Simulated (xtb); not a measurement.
xtb input (GFN1-xTB):

```bash
xtb mol.xyz --gfn 1 --sp --chrg 0 --uhf 1
```
mol.xyz:
```
5

C     -1.10027630     0.11721448     0.11355646
N      0.21721531    -0.02314035    -0.02241819
C      1.38591868    -0.14764449    -0.14303682
H     -1.62895613    -0.53962820     0.78765224
H     -1.60540531     0.88419074    -0.45384278
```

Output:

```
-----------------------------------------------------------
     |                   =====================                   |
     |                           x T B                           |
     |                   =====================                   |
     |                         S. Grimme                         |
     |          Mulliken Center for Theoretical Chemistry        |
     |                    University of Bonn                     |
      -----------------------------------------------------------

   xtb is free software: you can redistribute it and/or modify it under
   the terms of the GNU Lesser General Public License as published by
   the Free Software Foundation, either version 3 of the License, or
   (at your option) any later version.

   xtb is distributed in the hope that it will be useful,
   but WITHOUT ANY WARRANTY; without even the implied warranty of
   MERCHANTABILITY or FITNESS FOR A PARTICULAR PURPOSE.  See the
   GNU Lesser General Public License for more details.

   Cite this work as:
   * C. Bannwarth, E. Caldeweyher, S. Ehlert, A. Hansen, P. Pracht,
     J. Seibert, S. Spicher, S. Grimme, WIREs Comput. Mol. Sci., 2020, 11,
     e01493. DOI: 10.1002/wcms.1493

   for GFN2-xTB:
   * C. Bannwarth, S. Ehlert and S. Grimme., J. Chem. Theory Comput., 2019,
     15, 1652-1671. DOI: 10.1021/acs.jctc.8b01176
   for GFN1-xTB:
   * S. Grimme, C. Bannwarth, P. Shushkov, J. Chem. Theory Comput., 2017,
     13, 1989-2009. DOI: 10.1021/acs.jctc.7b00118
   for GFN0-xTB:
   * P. Pracht, E. Caldeweyher, S. Ehlert, S. Grimme, ChemRxiv, 2019, preprint.
     DOI: 10.26434/chemrxiv.8326202.v1
   for GFN-FF:
   * S. Spicher and S. Grimme, Angew. Chem. Int. Ed., 2020, 59, 15665-15673.
     DOI: 10.1002/anie.202004239

   for ALPB and GBSA implicit solvation:
   * S. Ehlert, M. Stahn, S. Spicher, S. Grimme, J. Chem. Theory Comput.,
     2021, 17, 4250-4261. DOI: 10.1021/acs.jctc.1c00471

   for ddCOSMO and CPCM-X implicit solvation:
   * M. Stahn, S. Ehlert, S. Grimme, J. Phys. Chem. A,
     2023, XX, XXXX-XXXX. DOI: 10.1021/acs.jpca.3c04382

   for DFT-D4:
   * E. Caldeweyher, C. Bannwarth and S. Grimme, J. Chem. Phys., 2017,
     147, 034112. DOI: 10.1063/1.4993215
   * E. Caldeweyher, S. Ehlert, A. Hansen, H. Neugebauer, S. Spicher,
     C. Bannwarth and S. Grimme, J. Chem. Phys., 2019, 150, 154122.
     DOI: 10.1063/1.5090222
   * E. Caldeweyher, J.-M. Mewes, S. Ehlert and S. Grimme, Phys. Chem. Chem. Phys.
     2020, 22, 8499-8512. DOI: 10.1039/D0CP00502A

   for sTDA-xTB:
   * S. Grimme and C. Bannwarth, J. Chem. Phys., 2016, 145, 054103.
     DOI: 10.1063/1.4959605

   in the mass-spec context:
   * V. Asgeirsson, C. Bauer and S. Grimme, Chem. Sci., 2017, 8, 4879.
     DOI: 10.1039/c7sc00601b
   * J. Koopman and S. Grimme, ACS Omega 2019, 4, 12, 15120-15133.
     DOI: 10.1021/acsomega.9b02011

   for metadynamics refer to:
   * S. Grimme, J. Chem. Theory Comput., 2019, 155, 2847-2862
     DOI: 10.1021/acs.jctc.9b00143

   for SPH calculations refer to:
   * S. Spicher and S. Grimme, J. Chem. Theory Comput., 2021, 17, 1701-1714
     DOI: 10.1021/acs.jctc.0c01306

   for ONIOM refer to:
   * C. Plett, A. Katbashev, S. Ehlert, S. Grimme, M. Bursch,
     Phys. Chem. Chem. Phys., 2023, 25, 17860-17868. DOI: 10.1039/D3CP02178E

   for DIPRO refer to:
   * J. Kohn, N. Gildemeister, S. Grimme, D. Fazzi, A. Hansen,
     J. Chem. Phys., 2023, just accepted.

   for PTB refer to:
   * S. Grimme, M. Mueller, A. Hansen, J. Chem. Phys., 2023, 158, 124111.
     DOI: 10.1063/5.0137838

   with help from (in alphabetical order)
   P. Atkinson, C. Bannwarth, F. Bohle, G. Brandenburg, E. Caldeweyher
   M. Checinski, S. Dohm, S. Ehlert, S. Ehrlich, I. Gerasimov, C. Hölzer
   A. Katbashev, J. Kohn, J. Koopman, C. Lavigne, S. Lehtola, F. März, M. Müller,
   F. Musil, H. Neugebauer, J. Pisarek, C. Plett, P. Pracht, F. Pultar,
   J. Seibert, P. Shushkov, S. Spicher, M. Stahn, M. Steiner, T. Strunk,
   J. Stückrath, T. Rose, and J. Unsleber

   ID    Z sym.   atoms
    1    6 C      1, 3
    2    7 N      2
    3    1 H      4, 5

           -------------------------------------------------
          |                Calculation Setup                |
           -------------------------------------------------

           -------------------------------------------------
          |                 G F N 1 - x T B                 |
           -------------------------------------------------

        Reference                      10.1021/acs.jctc.7b00118
      * Hamiltonian:
        H0-scaling (s, p, d)           1.850000    2.250000    2.000000
        zeta-weighting                 0.000000
      * Dispersion:
        s8                             2.400000
        a1                             0.630000
        a2                             5.000000
        s9                             0.000000
      * Repulsion:
        kExp                           1.500000
        rExp                           1.000000
      * Coulomb:
        alpha                          2.000000
        third order                    atomic
        anisotropic                    false
      * Halogen bond correction:
        rad-scale                      1.300000
        damping                        0.440000

          ...................................................
          :                      SETUP                      :
          :.................................................:
          :  # basis functions                  16          :
          :  # atomic orbitals                  16          :
          :  # shells                           10          :
          :  # electrons                        15          :
          :  # halogen bonds                     0          :
          :  max. iterations                   250          :
          :  Hamiltonian                  GFN1-xTB          :
          :  restarted?                      false          :
          :  GBSA solvation                  false          :
          :  PC potential                    false          :
          :  electronic temp.          300.0000000     K    :
          :  accuracy                    1.0000000          :
          :  -> integral cutoff          0.2500000E+02      :
          :  -> integral neglect         0.1000000E-07      :
          :  -> SCF convergence          0.1000000E-05 Eh   :
          :  -> wf. convergence          0.2000000E-04 e    :
          :  Broyden damping             0.4000000          :
          :  net charge                          0          :
          :  unpaired electrons                  1          :
          ...................................................

 iter      E             dE          RMSdq      gap      omega  full diag
   1     -8.4350119 -0.843501E+01  0.813E+00    3.96       0.0  T
   2     -8.4577975 -0.227856E-01  0.488E+00    4.22       1.0  T
   3     -8.4576781  0.119448E-03  0.217E+00    3.72       1.0  T
   4     -8.4626548 -0.497666E-02  0.251E-01    4.00       1.0  T
   5     -8.4627780 -0.123282E-03  0.651E-02    3.96       1.0  T
   6     -8.4627847 -0.667331E-05  0.813E-04    3.96      55.0  T
   7     -8.4627847 -0.644601E-09  0.441E-04    3.96     101.5  T
   8     -8.4627847 -0.673168E-10  0.136E-05    3.96    3296.2  T
   9     -8.4627847 -0.547118E-12  0.495E-08    3.96  100000.0  T

   *** convergence criteria satisfied after 9 iterations ***

         #    Occupation            Energy/Eh            Energy/eV
      -------------------------------------------------------------
         1        2.0000           -0.7816234             -21.2691
         2        2.0000           -0.6520525             -17.7433
         3        2.0000           -0.5810244             -15.8105
         4        2.0000           -0.5732465             -15.5988
         5        2.0000           -0.5237483             -14.2519
         6        2.0000           -0.4741796             -12.9031
         7        2.0000           -0.4173169             -11.3558
         8        1.0000           -0.3707059             -10.0874 (HOMO)
         9                         -0.2251933              -6.1278 (LUMO)
        10                         -0.1948329              -5.3017
        11                         -0.1336194              -3.6360
        12                         -0.0878654              -2.3909
        13                          0.2298985               6.2559
       ...                                ...                  ...
        16                          0.9707758              26.4162
      -------------------------------------------------------------
                  HL-Gap            0.1455126 Eh            3.9596 eV
             Fermi-level           -0.3459805 Eh           -9.4146 eV

 SCC (total)                   0 d,  0 h,  0 min,  0.002 sec
 SCC setup                      ...        0 min,  0.000 sec (  2.829%)
 Dispersion                     ...        0 min,  0.000 sec (  1.424%)
 classical contributions        ...        0 min,  0.000 sec (  0.752%)
 integral evaluation            ...        0 min,  0.000 sec ( 22.007%)
 iterations                     ...        0 min,  0.001 sec ( 35.504%)
 molecular gradient             ...        0 min,  0.001 sec ( 33.313%)
 printout                       ...        0 min,  0.000 sec (  3.913%)

         :::::::::::::::::::::::::::::::::::::::::::::::::::::
         ::                     SUMMARY                     ::
         :::::::::::::::::::::::::::::::::::::::::::::::::::::
         :: total energy              -8.326314559633 Eh    ::
         :: gradient norm              0.016017561769 Eh/a0 ::
         :: HOMO-LUMO gap              3.959598914951 eV    ::
         ::.................................................::
         :: SCC energy                -8.462784718702 Eh    ::
         :: -> electrostatic           0.004981191822 Eh    ::
         :: repulsion energy           0.137462820107 Eh    ::
         :: dispersion energy         -0.000992661038 Eh    ::
         :: halogen bond corr.         0.000000000000 Eh    ::
         :: add. restraining           0.000000000000 Eh    ::
         :: total charge               0.000000000000 e     ::
         :::::::::::::::::::::::::::::::::::::::::::::::::::::

           -------------------------------------------------
          |                Property Printout                |
           -------------------------------------------------

    * Orbital Energies and Occupations

         #    Occupation            Energy/Eh            Energy/eV
      -------------------------------------------------------------
         1        2.0000           -0.7816234             -21.2691
         2        2.0000           -0.6520525             -17.7433
         3        2.0000           -0.5810244             -15.8105
         4        2.0000           -0.5732465             -15.5988
         5        2.0000           -0.5237483             -14.2519
         6        2.0000           -0.4741796             -12.9031
         7        2.0000           -0.4173169             -11.3558
         8        1.0000           -0.3707059             -10.0874 (HOMO)
         9                         -0.2251933              -6.1278 (LUMO)
        10                         -0.1948329              -5.3017
        11                         -0.1336194              -3.6360
        12                         -0.0878654              -2.3909
        13                          0.2298985               6.2559
        14                          0.3246752               8.8349
        15                          0.3788942              10.3102
        16                          0.9707758              26.4162
      -------------------------------------------------------------
                  HL-Gap            0.1455126 Eh            3.9596 eV
Note: The following floating-point exceptions are signalling: IEEE_DENORMAL
normal termination of xtb
             Fermi-level           -0.3459805 Eh           -9.4146 eV

  Mulliken/CM5 charges         n(s)   n(p)   n(d)
     1C     0.05700  0.03527   1.002  2.941  0.000
     2N    -0.11042 -0.32343   1.448  3.663  0.000
     3C    -0.04535  0.06485   1.561  2.485  0.000
     4H     0.04939  0.11166   0.951  0.000  0.000
     5H     0.04939  0.11166   0.951  0.000  0.000

Wiberg/Mayer (AO) data.
largest (>0.10) Wiberg bond orders for each atom

 ---------------------------------------------------------------------------
     #   Z sym  total        # sym  WBO       # sym  WBO       # sym  WBO
 ---------------------------------------------------------------------------
     1   6 C    3.497 --     2 N    1.296     4 H    0.972     5 H    0.972
                             3 C    0.256
     2   7 N    3.616 --     3 C    2.318     1 C    1.296
     3   6 C    2.626 --     2 N    2.318     1 C    0.256
     4   1 H    1.003 --     1 C    0.972
     5   1 H    1.003 --     1 C    0.972
 ---------------------------------------------------------------------------

Topologies differ in total number of bonds
Writing topology from bond orders to xtbtopo.mol

 dipole moment from electron density (au)
     X       Y       Z
  -1.2191   0.1299   0.1258  total (Debye):    3.132

           -------------------------------------------------
          | TOTAL ENERGY               -8.326314559633 Eh   |
          | GRADIENT NORM               0.016017561769 Eh/α |
          | HOMO-LUMO GAP               3.959598914951 eV   |
           -------------------------------------------------

------------------------------------------------------------------------
------------------------------------------------------------------------
 total:
 SCF:
```
